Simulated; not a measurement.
CH$_{9}$N$_{3}$Si, SMILES `C[Si](N)(N)N`, 14 atoms. Total charge 0; spin multiplicity 1. All runs use 4 threads of a server CPU on a shared host. Correlated methods freeze the cores.

Problem. Give the basis size and wall time and peak host memory of each of these runs. RKS PBE0-D4/def2-TZVPP energy; RKS PBE0-D4/def2-SVP energy; direct RPA on PBE orbitals/def2-TZVPP energy; RKS B97M-V/def2-TZVPP energy; RHF-MP2/def2-QZVPP energy; RHF-CCSD(T)/def2-SVP energy; RKS revPBE-D4/def2-TZVPP energy; RKS ωB97M-V/def2-QZVPP energy; RKS PBE0-D4/def2-TZVP frequencies; RKS CAM-B3LYP-D4/def2-TZVPP energy; RKS ωB97M-V/def2-SVP energy; RKS PBE0-D4/def2-TZVP relaxation (9 steps). (An estimate is asked.)

Solution. Computed: Other jobs shared the machine, so times are rough.

| level | job | functions | wall time | peak host memory (GiB) |
| --- | --- | --- | --- | --- |
| RKS PBE0-D4/def2-SVP | energy | 119 | 1.6 s | 0.31 |
| RKS revPBE-D4/def2-TZVPP | energy | 292 | 3.6 s | 0.43 |
| RKS PBE0-D4/def2-TZVPP | energy | 292 | 4.5 s | 0.79 |
| RKS ωB97M-V/def2-SVP | energy | 119 | 4.7 s | 0.41 |
| RKS CAM-B3LYP-D4/def2-TZVPP | energy | 292 | 5.5 s | 0.91 |
| RHF-CCSD(T)/def2-SVP | energy | 119 | 7 s | 0.71 |
| RKS B97M-V/def2-TZVPP | energy | 292 | 9 s | 0.53 |
| direct RPA on PBE orbitals/def2-TZVPP | energy | 292 | 10 s | 0.9 |
| RKS ωB97M-V/def2-QZVPP | energy | 568 | 30 s | 2.8 |
| RHF-MP2/def2-QZVPP | energy | 568 | 37 s | 4.4 |
| RKS PBE0-D4/def2-TZVP | relaxation (9 steps) | 215 | 44 s | 0.62 |
| RKS PBE0-D4/def2-TZVP | frequencies | 215 | 4.6 min | 0.69 |

Hardware used for the timed runs behind this: 4 threads of Intel Xeon at 2.8 GHz (where recorded). Some machines were shared, and the program was a development build.
